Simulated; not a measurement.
Results at the PBE0-D4/def2-TZVP geometry: HOMO–LUMO gap (PBE/def2-TZVPP) 4.49 eV; HOMO–LUMO gap (B3LYP/def2-TZVPP) 6.59 eV; HOMO–LUMO gap (PBE0/def2-TZVPP) 7.07 eV.

Each molecule was computed in one conformer, which needn't be the lowest.

Task: Which molecule gave them?
A. `C=C(F)O[SiH2]C`
B. `[SiH3]NC(Cl)=[Se]`
C. `C[Si@@H]1S[Si@@H]1N`
D. `O=C([SiH3])O[SiH2]F`

Result: D. The others give `[SiH3]NC(Cl)=[Se]`: 2.64, 4.12, 4.54; `C=C(F)O[SiH2]C`: 5.29, 6.96, 7.40; `C[Si@@H]1S[Si@@H]1N`: 4.51, 6.01, 6.40.

B3LYP here is the variant with VWN-RPA as its local correlation; programs differ in this.

Wall-clock time of a run on species here: PBE0-D4/def2-TZVP vibrational analysis, 2.8 min. It ran on 4 threads (processor not recorded). Development build of the program.
